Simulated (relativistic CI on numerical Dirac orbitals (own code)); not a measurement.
Hyperfine structure of Ac19+, mass number 227

Method of calculation: Dirac-Coulomb-Breit CI, separate exchange-only KLI orbitals for each configuration, a model potential for QED, unscaled Slater integrals (own radial code, finite nucleus).

Configuration list (outside the closed core [Kr] 4d10 4f14): 5s²5p⁶5d², 5s²5p⁶5d5f, 5s²5p⁵5d³, 5s²5p⁶5d6s, 5s²5p⁶5d5g, 5s5p⁶5d³, 5s²5p⁵5d²5f, 5s²5p⁶5d6p, 5s²5p⁶5f6s, 5s²5p⁶6s6p, 5s²5p⁶5d6d, 5s²5p⁶5f², 5s²5p⁵5f³, 5s²5p⁶6s², 5s²5p⁵5f6s², 5s²5p⁶5f6p, 5s²5p⁵5f²6p. Double excitations out of closed p, d and f shells are left out; levels of such configurations are missing from the list, as are those of other unlisted configurations, and high levels can miss mixing partners.

Nuclear spin I = 3/2, μ = 1.1 μN, Q = 1.74 b (tables of Stone and Pyykkö). The electronic factors are computed for point nuclear moments, without core polarisation or the Bohr-Weisskopf and QED corrections.

```tsv
Level	E (cm⁻¹)	A (MHz)	B (MHz)
5s²5p⁶5d² ³F2	0.0	7505	1360
5s²5p⁶5d² ³F3	60320.8	4195	4610
5s²5p⁶5d² ¹G4	81939.7	4382	22200
5s²5p⁶5d² ³P1	82795.1	-508.7	5300
5s²5p⁶5d² ³F4	135545.5	3032	16300
```

Levels with J = 0, under 50 % of one LS term, or S terms without an open s electron are left out. Small factors come from cancelling terms and can be off by tens of per cent or more.

At this charge energies of transitions that change n are usually good to better than 1 %, and those within a shell (Δn = 0) to a few per cent. Terms inside the open d or f shell come out 10 to 20 % too wide with unscaled integrals.

Q: Give the hyperfine levels of 5s²5p⁶5d² ³F2 relative to its centre of gravity.

A: With K = F(F + 1) − I(I + 1) − J(J + 1), E = AK/2 + B[¾K(K + 1) − I(I + 1)J(J + 1)]/[2I(2I − 1)J(2J − 1)]: F = 1/2: -32580, F = 3/2: -22510, F = 5/2: -4600, F = 7/2: 22850 MHz.

LS names give the leading component of a level, which can be under half, so a name can repeat, a term be missing and a line seem to break the LS rules.

Time and hardware: the calculation behind this needed 2 s (wall time) on one thread of Arm Neoverse V2. The host was shared, so the time is rough.
